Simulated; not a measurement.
A set of 12 reactions (ligand exchange), with CCSD(T)/CBS values in kJ/mol:

```json
{"reaction": "`C[Se][AlH][OH]` + `FBS` → `[OH][AlH][S]BF` + `C[SeH]`", "ΔE": "-9.9"}
{"reaction": "`[OH][Ti]([SH])([SH])[SH]` + H–F → `[F][Ti]([SH])([SH])[SH]` + H₂O", "ΔE": "-35.2"}
{"reaction": "`[SiH3][SiH2]Cl` + `C=CN[SiH2]Cl` → `C=CN([SiH2]Cl)[SiH2]Cl` + SiH₄", "ΔE": "-61.6"}
{"reaction": "`C[SiH](F)N=C=O` + HCl → `O=C=N[SiH](F)Cl` + CH₄", "ΔE": "-96.8"}
{"reaction": "`C[CH2][SnH2][SiH3]` + CH₃NH₂ → `C[NH][SnH2][SiH3]` + `CC`", "ΔE": "-11.5"}
{"reaction": "`C=C(F)BCl` + `BC(O)O` → `BC(O)OBCl` + `C=CF`", "ΔE": "-101.9"}
{"reaction": "`BC(C)C` + `BNCC=C` → `BN(B)CC=C` + `CCC`", "ΔE": "-106.3"}
{"reaction": "`BC(=C)C[SiH3]` + `CC(N)=O` → `BNC(C)=O` + `C=CC[SiH3]`", "ΔE": "-95.5"}
{"reaction": "`CO[SiH](C)C` + `O[Si](O)(O)O` → `CO[SiH](C)O[Si](O)(O)O` + CH₄", "ΔE": "-135.7"}
{"reaction": "`[AlH2][SiH]([SiH3])CCl` + `O[SiH3]` → `[AlH2][SiH]([SiH3])O[SiH3]` + `CCl`", "ΔE": "-75.2"}
{"reaction": "`CN[SiH2]CCl` + PH₃ → `P[SiH2]CCl` + CH₃NH₂", "ΔE": "31.7"}
{"reaction": "`C#[C][Zr]([OH])([F])[O]C` + NH₃ → `C[O][Zr]([NH2])([OH])[F]` + `C#C`", "ΔE": "-22.3"}
```

Computed with an electronic-structure code on PBE0-D4/def2-TZVP structures; ΔE is electronic, products minus reactants. CCSD(T)/CBS is the MP2 limit (def2-TZVPP, def2-QZVPP) plus CCSD(T) − MP2 in def2-TZVPP, frozen cores. This one scheme is used for every species. Functionals use def2-TZVPP. Elements past krypton have def2 core potentials. For Se, Sn, Ti, Zr outer-core shells are correlated without core-valence functions, which leaves a few kJ/mol of doubt a bond. Scalar relativity is left out up to krypton. Each species was taken in one conformer, which may not be the lowest. Close contacts that the SMILES don't draw, and that count in the energies: F···Al 2.04 Å in `[OH][AlH][S]BF`; O···B 1.66 Å in `BC(O)O`; O···B 1.70 Å in `BC(O)OBCl`; Cl···Al 2.56 Å in `[AlH2][SiH]([SiH3])CCl`.

Task: Give the mean, mean absolute and largest difference (level minus CCSD(T)/CBS, kJ/mol) for: PBE-D4, r2SCAN-D4, PBE0-D4, ωB97X-V, B2PLYP, PBE, PBE0, HF/def2-TZVPP, MP2/def2-TZVPP, SCS-MP2/def2-TZVPP, CCSD/def2-TZVPP, MP2/def2-QZVPP, SCS-MP2/def2-QZVPP, CCSD/CBS(def2). (Best estimate.)

Result: Computed: 
```
             level  mean  mean absolute  largest
            PBE-D4   4.8            8.7     21.8
         r2SCAN-D4   0.5            4.2    -11.7
           PBE0-D4   3.3            5.7     16.6
           ωB97X-V  -0.2            2.4     -8.2
            B2PLYP  -0.8            3.6     -8.8
               PBE   5.7           10.3     31.7
              PBE0   4.1            7.1     25.6
     HF/def2-TZVPP  -4.6           11.1    -39.1
    MP2/def2-TZVPP  -0.5            3.2    -11.9
SCS-MP2/def2-TZVPP  -1.6            3.8     -9.3
   CCSD/def2-TZVPP  -0.5            2.7     -7.4
    MP2/def2-QZVPP  -0.9            2.9    -10.8
SCS-MP2/def2-QZVPP  -2.0            3.3     -8.0
    CCSD/CBS(def2)  -0.7            2.0     -7.1
```

The largest T1 diagnostic in the set is 0.028, for `[F][Ti]([SH])([SH])[SH]` (customary mark 0.02).

CCSD(T)/CBS is a level of theory with its own doubt, and the functionals carry their triple-zeta basis error, so these figures describe this set and don't rank the functionals.

Wall times of runs on species here (2 to 19 atoms): PBE-D4/def2-TZVPP single point (46 runs), 0.2 to 6.5 s each on 2 to 6 threads, plus one NVIDIA H100 GPU for 6 of the runs; r2SCAN-D4/def2-TZVPP single point (46 runs), 0.45 to 10 s each on 2 to 6 threads, plus one NVIDIA H100 GPU for 6 of the runs; wB97X-V/def2-TZVPP single point (46 runs), 0.4 to 17 s each on 2 to 6 threads, plus one NVIDIA H100 GPU for 6 of the runs; MP2/def2-QZVPP single point (34 runs), 3.3 to 57 s each on 2 to 6 threads, plus one NVIDIA H100 GPU for 7 of the runs; PBE0-D4/def2-TZVP relaxation (46 runs), 0.65 s to 2.6 min each on 2 to 6 threads, plus one NVIDIA H100 GPU for 7 of the runs; PBE0-D4/def2-TZVP vibrational analysis (37 runs), 0.8 s to 5.3 min each on 2 to 4 threads, plus one NVIDIA H100 GPU for 2 of the runs. They ran on various AMD EPYC, Arm Neoverse and Intel Xeon processors (where recorded). Some hosts and some GPUs were shared, and the program was a development build.
